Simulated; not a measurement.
C3H4Si, SMILES `C#C[C][SiH3]` (lower triplet) (charge 0, multiplicity 3). This triplet lies 0.42 eV below the relaxed singlet at the level frozen-core fic-MRCISD+Q@CASSCF(2e,2o)/cc-pVTZ.

Cartesian coordinates (Å):
SMILES: C#C[C][SiH3]
```xyz
8

C      2.6411    -0.5760     0.1410
C      1.4113    -0.3094     0.1110
C      0.1565    -0.0418     0.0781
Si    -1.6065     0.3487     0.0260
H      3.6824    -0.7925     0.1751
H     -1.8003     1.8113     0.2005
H     -2.3117    -0.3725     1.1167
H     -2.1728    -0.0679    -1.2827
```
Charge 0, spin multiplicity 3.

**Question.** Give the natural occupations of the active orbitals, the CASSCF energy and the corrected energy for frozen-core SC-NEVPT2@CASSCF(6e,6o)/cc-pVTZ // PBE0-D3(BJ)/def2-TZVP run with an electronic-structure code.

**Answer.** 
- natural occupations = 1.93, 1.93, 1.00, 1.00, 0.07, 0.07
- CASSCF energy = -404.8467 Ha
- corrected energy = -405.3184 Ha
